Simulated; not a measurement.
Reactions of H6OSi2Zn (`O[SiH2][Zn][SiH3]`).

Computed with an electronic-structure code on PBE0-D4/def2-TZVP structures; ΔE is electronic, products minus reactants. CBS: MP2 limit from def2 TZ/QZ plus the TZ coupled-cluster correction, frozen cores. This one scheme is used for every species, atoms too. DFT in def2-TZVPP. No spin–orbit coupling; open shells (•) take unrestricted orbitals. Spin–orbit coupling would lower the free atoms: a little for O, Si. Scalar relativity is left out up to krypton. One conformer a species, not always the lowest.

| reaction | CCSD/CBS(def2) (kJ/mol) | B2PLYP (kJ/mol) | CCSD(T)/CBS(def2) (kJ/mol) |
| --- | --- | --- | --- |
| `O[SiH2][Zn][SiH3]` → 6 H• + O• + 2 Si• + Zn (atom) | 2788 | 2761 | 2818 |
| `O[SiH2][Zn][SiH3]` + H₂O → `[OH][Zn][SiH3]` + `O[SiH3]` | -51 | -56 | -50 |
| `O[SiH2][Zn][SiH3]` → `[OH][Zn][SiH3]` + `[SiH2]` | 265 | 265 | 267 |
| `O[SiH2][Zn][SiH3]` + BH₃ → `[BH2][Zn][SiH3]` + `O[SiH3]` | 26 | 28 | 27 |
| `O[SiH2][Zn][SiH3]` + HCl → `[SiH3][Zn][Cl]` + `O[SiH3]` | -154 | -151 | -151 |
| `O[SiH2][Zn][SiH3]` + CH₃NH₂ → `N[CH2][Zn][SiH3]` + `O[SiH3]` | 50 | 46 | 48 |

Largest T1 diagnostic: 0.017, for Zn (atom).

Wall times of runs on species here (2 to 11 atoms): CCSD(T)/def2-TZVPP single point (6 runs), 0.25 to 7 s each on 2 threads; PBE0-D4/def2-TZVP vibrational analysis (10 runs), 0.8 s to 2.5 min each on 2 to 4 threads. They ran on various AMD EPYC and Arm Neoverse processors (where recorded). Some hosts were shared, and the program was a development build.
